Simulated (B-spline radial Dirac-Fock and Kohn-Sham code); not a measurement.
These are calculated numbers from a radial atomic solver; the model is independent-particle rates on relativistic LDA orbitals of the hole state (multipoles up to L = 3, Coulomb Auger matrix elements, transition energies from Dirac-Fock). Free neutral atoms.

Q: Order these holes by natural width, smallest first.
A. Bk L2 (2p1/2)
B. Nd K (1s)
C. Cr K (1s)
D. Lr M5 (3d5/2)
E. Ba L3 (2p3/2)

A: C (1.01 eV), E (3.02 eV), D (5.07 eV), A (11.2 eV), B (16.9 eV).

Q: Order these holes by fluorescence yield, smallest first.
A. Tc L3 (2p3/2)
B. In K (1s)
C. Tb M5 (3d5/2)
D. Kr M5 (3d5/2)
E. Cf M4 (3d3/2)

A: D (7.82e-05), C (0.00818), A (0.0408), E (0.0612), B (0.850).
